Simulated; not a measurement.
`N[SiH](F)CF` + `OCF` → `N[SiH](F)OCF` + `CF`  (ligand exchange at the Si–C bond)

Calculated with an electronic-structure code (gas phase, PBE0-D4/def2-TZVP geometries, no zero-point term in ΔE). CCSD(T)/CBS is the MP2 limit (def2-TZVPP, def2-QZVPP) plus CCSD(T) − MP2 in def2-TZVPP, frozen cores. This one scheme is used for every species. DFT in def2-TZVPP. B3LYP here is the variant with VWN-RPA as its local correlation; programs differ in this. One conformer a species, not always the lowest.

| level | ΔE (kJ/mol) | difference from CCSD(T)/CBS |
| --- | --- | --- |
| r2SCAN-D4 | -123.9 | 2.6 |
| PBE0-D4 | -116.9 | 9.6 |
| B2PLYP | -127.2 | -0.7 |
| PBE | -108.4 | 18.1 |
| B3LYP | -123.4 | 3.1 |
| SCS-MP2/def2-TZVPP | -131.5 | -5.0 |
| CCSD/def2-TZVPP | -129.1 | -2.6 |
| CCSD(T)/def2-TZVPP | -127.1 | -0.6 |
| SCS-MP2/def2-QZVPP | -131.7 | -5.2 |
| MP2/CBS(def2) | -129.6 | -3.1 |
| CCSD(T)/CBS | -126.5 | 0 |

Largest T1 diagnostic among the species: 0.011.

In def2-TZVPP, CCSD(T) changes the Hartree–Fock value by +16.2 kJ/mol (the triples alone add +2.1 kJ/mol) and MP2 changes it by +13.1 kJ/mol. From PBE to PBE0 (25 % exact exchange), in def2-TZVPP and without D4, ΔE moves by −7.7 kJ/mol.

CCSD(T)/CBS has its own doubt, a few kJ/mol and more with outer-core shells, so smaller differences from it don't rank the levels.

Wall-clock times of runs on species here (5 to 11 atoms): PBE0-D4/def2-TZVPP single point (4 runs), 0.55 to 3.3 s each; PBE0-D4/def2-TZVP vibrational analysis (3 runs), 7.5 s to 2.3 min each. They ran on 2 to 4 threads of Arm Neoverse V2 or Intel Xeon 6975P-C (where recorded). Some hosts were shared, and the program was a development build.
